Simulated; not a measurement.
Reactions of C2H5BrSi, SMILES `C=C([SiH3])Br`.

Isolated molecules relaxed with PBE0-D4/def2-TZVP; ΔE leaves out vibrations. CCSD(T)/CBS adds triple-zeta CCSD(T) − MP2 to the extrapolated MP2 energy (def2 sets, frozen cores). This one scheme is used for every species. Functionals use def2-TZVPP. B3LYP here is the variant with VWN-RPA as its local correlation; programs differ in this. For Br outer-core shells are correlated without core-valence functions, which leaves a few kJ/mol of doubt a bond. Scalar relativity is left out up to krypton. One conformer a species, not always the lowest.

| reaction | CCSD/CBS(def2) (kJ/mol) | MP2/CBS(def2) (kJ/mol) | B3LYP-D4 (kJ/mol) | CCSD(T)/CBS(def2) (kJ/mol) |
| --- | --- | --- | --- | --- |
| `C=C([SiH3])Br` + `BN` → `C=C([SiH3])BN` + HBr | -63 | -59 | -60 | -62 |
| `C=C([SiH3])Br` + NH₃ → `C=C(N)Br` + SiH₄ | 51 | 52 | 40 | 52 |
| `C=C([SiH3])Br` + `N[SiH](N)O` → `N[SiH](N)O[SiH3]` + `C=CBr` | -102 | -97 | -102 | -98 |
| `C=C([SiH3])Br` + `OC=S` → `C=C([SiH3])OC=S` + HBr | 23 | 29 | 17 | 23 |
| `C=C([SiH3])Br` + `OC(F)(F)F` → `FC(F)(F)O[SiH3]` + `C=CBr` | -81 | -77 | -80 | -77 |

Largest T1 diagnostic: 0.018, for `OC=S`.

Wall-clock times of runs on species here: PBE0-D4/def2-TZVP vibrational analysis (11 runs), 3.5 s to 3.3 min each. They ran on 2 to 4 threads of various AMD EPYC, Arm Neoverse and Intel Xeon processors (where recorded). Some shared hosts; development build.
